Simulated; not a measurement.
Values are calculated unless marked as measured or tabulated.
The table gives one normalised radial function P(r) = r R(r) (large component) of Rf3+ in [Rn] 5f14 7s1 (r in bohr). Code: a radial shooting solver on a logarithmic mesh with Libxc functionals. Model: Dirac Kohn-Sham, exchange-only B88, spin-unpolarised, spherical densities, point nucleus.

r	P
0.0004831	0.0000
0.0007684	0.0000
0.001222	0.0001
0.001959	0.0002
0.003116	0.0005
0.004956	0.0015
0.007882	0.0043
0.01254	0.0123
0.0201	0.0333
0.03196	0.0783
0.05083	0.1441
0.08085	0.1604
0.1286	-0.0030
0.2045	-0.2251
0.3278	-0.0154
0.5214	0.3478
0.8293	-0.0227
1.319	-0.6526
2.098	-0.7247
3.363	-0.3376
5.348	-0.0548
8.506	-0.0017

Which n and l does it have? It may be an empty orbital.

Answer. n = 6, l = 2: the number of nodes gives n - l - 1 = 3, the rise at small r points to l (for j = l - 1/2 the large component starts as r^gamma with gamma = sqrt(l^2 - (Z/c)^2) = 1.85 and the r^(l+1) term takes over further out; the orbital of l - 1 with the same j starts with the same power, but with a larger coefficient, and does not steepen), and the extent must fit the shell. The curve is that of 6d3/2; the two j differ most near the nucleus, where j = l - 1/2 has the larger amplitude, and in heavy atoms j = l - 1/2 is also the more compact. 6d3/2 (empty): eigenvalue -26.696 eV, 3 radial nodes at r = 0.128, 0.333, 0.817 bohr, <r> = 2.09 bohr, 90 % of the charge inside 3.12 bohr.

Timing: the run behind this took 0.24 s on one thread (processor not recorded).
